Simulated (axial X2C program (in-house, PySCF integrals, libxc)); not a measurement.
## Excited states of DsO by EOM-EE-CCSD

Calculated with an axial X2C code built on PySCF integrals: two-component X2C with atomic mean-field Coulomb and Gaunt terms, Gaussian nuclei, basis Ds dyall-acv3z, O dyall-av3z with contracted cores.

R = 1.720 Å (near the PBE0 minimum at charge 0 of the determinant lowest at the starting distance; the state shown can have its own minimum elsewhere).

Hartree–Fock spinors of DsO (one of each Kramers pair; a window near the gap, which can cut inner shells):

```json
{"ω": "1/2", "occupied": "yes", "ε (eV)": "-16.16", "character": "63% O p, 26% Ds d, 3% Ds s"}
{"ω": "3/2", "occupied": "yes", "ε (eV)": "-15.92", "character": "65% Ds d, 31% O p"}
{"ω": "3/2", "occupied": "yes", "ε (eV)": "-13.33", "character": "60% Ds d, 34% O p, 2% Ds f"}
{"ω": "1/2", "occupied": "yes", "ε (eV)": "-12.83", "character": "33% Ds s, 33% Ds d, 26% O p"}
{"ω": "5/2", "occupied": "yes", "ε (eV)": "-11.56", "character": "98% Ds d"}
{"ω": "1/2", "occupied": "yes", "ε (eV)": "-10.99", "character": "29% Ds d, 24% Ds s, 22% O p"}
{"ω": "3/2", "occupied": "no", "ε (eV)": "0.13", "character": "51% Ds p, 34% Ds d, 11% O p"}
{"ω": "1/2", "occupied": "no", "ε (eV)": "0.19", "character": "64% Ds p, 16% Ds d, 14% Ds s"}
{"ω": "1/2", "occupied": "no", "ε (eV)": "0.31", "character": "99% Ds p"}
{"ω": "3/2", "occupied": "no", "ε (eV)": "0.42", "character": "74% Ds p, 18% Ds d, 5% O p"}
{"ω": "1/2", "occupied": "no", "ε (eV)": "0.47", "character": "70% Ds p, 13% Ds d, 11% Ds s"}
{"ω": "1/2", "occupied": "no", "ε (eV)": "1.10", "character": "48% Ds s, 34% Ds p, 8% Ds d"}
```

Vertical excitation energies from the closed-shell determinant state of DsO:

```tsv
Ω	excitation (eV)	cm⁻¹	hole of the leading pair	particle of the leading pair	weight of the pair (for Ω = 0 its time-reversed partner can hold as much again)	singles weight
1	1.034	8340	37% Ds dπ, 26% O pπ, 13% Ds pπ	57% Ds dπ, 20% O pπ, 9% Ds dδ	0.94	0.95
2	1.562	12595	36% Ds dπ, 28% O pπ, 13% Ds pπ	57% Ds dπ, 20% O pπ, 9% Ds dδ	0.94	0.94
1	1.700	13711	98% Ds dδ	57% Ds dπ, 19% O pπ, 9% Ds dδ	0.89	0.95
0⁻	2.198	17731	39% Ds dπ, 25% O pπ, 13% Ds pπ	30% Ds dσ, 27% Ds pσ, 12% Ds dπ	0.43	0.95
1	2.705	21818	36% Ds dπ, 25% O pπ, 13% Ds pπ	29% Ds dσ, 26% Ds pσ, 13% Ds dπ	0.89	0.95
0⁺	2.732	22033	39% Ds dπ, 25% O pπ, 13% Ds pπ	30% Ds dσ, 27% Ds pσ, 12% Ds dπ	0.42	0.94
3	2.976	24002	98% Ds dδ	28% Ds dσ, 27% Ds pσ, 13% Ds dπ	0.85	0.93
2	2.978	24020	98% Ds dδ	27% Ds dσ, 26% Ds pσ, 13% Ds dπ	0.89	0.94
```

This point took 96 s on 1 thread of Intel(R) Xeon(R) Processor @ 2.30GHz, with other jobs on the host.

Reference electrons by ω block (each with its −ω partner): 1/2: 32, 3/2: 17, 5/2: 8, 7/2: 2. 16 electrons of DsO correlated (inner shells frozen), 88 natural virtual spinors (a truncated set); levels can be off by some tenths of an eV. Roots sought by Ω: (0: 5, 1: 4, 2: 3, 3: 1); rows need 60 % singles weight and stop where some Ω has no more roots. Missing are any skipped roots, higher Ω and states of a further excitation; these come out far too high here and may in truth be low or lowest. T1 of the reference 0.036 (Lee–Taylor). Number of frozen shells: Ds 6 s, 5 p, 3 d, 2 f; O 1 s. Large amplitudes in the reference (orbital relaxation or multireference character) lower the reliability.
